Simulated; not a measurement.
Start from `C=C=C=S` and change one atom or group to get `BC=C=C=S`.

PBE0-D4/def2-TZVP geometries, multiplicity 1.

```csv
property,`C=C=C=S`
LUMO energy (PBE0/def2-TZVPP) / eV,-3.28
HOMO energy (PBE/def2-TZVPP) / eV,-5.27
LUMO energy (B3LYP/def2-TZVPP) / eV,-3.43
HOMO–LUMO gap (PBE0/def2-TZVPP) / eV,3.06
HOMO energy (ωB97M-V/def2-TZVPP) / eV,-8.36
size of the dipole moment (ωB97M-V/def2-TZVPP) / D,2.19
```

Problem. What does the change do to each property? (Best estimate.)

Solution. The calculation gave: 
```tsv
property	`BC=C=C=S`	shift
LUMO energy (PBE0/def2-TZVPP) / eV	-4.10	-0.82
HOMO energy (PBE/def2-TZVPP) / eV	-5.40	-0.13
LUMO energy (B3LYP/def2-TZVPP) / eV	-4.22	-0.79
HOMO–LUMO gap (PBE0/def2-TZVPP) / eV	2.37	-0.69
HOMO energy (ωB97M-V/def2-TZVPP) / eV	-8.50	-0.14
size of the dipole moment (ωB97M-V/def2-TZVPP) / D	1.06	-1.13
```

With PBE0 the HOMO falls by 0.13 eV and the LUMO falls by 0.82 eV, so the gap narrows by about 0.69 eV. PBE moves the HOMO by -0.13 eV and ωB97M-V by -0.14 eV. Dipoles are sizes alone; their direction can turn.

B3LYP here is the variant with VWN-RPA as its local correlation; programs differ in this.

Wall-clock times of runs on species here (6 to 8 atoms): PBE0-D4/def2-TZVPP single point (2 runs), 1.9 to 2.6 s each; PBE0-D4/def2-TZVP vibrational analysis (2 runs), 55 s to 1.9 min each. They ran on 2 threads of Arm Neoverse V1 or Arm Neoverse V2. The hosts were shared, and the program was a development build.
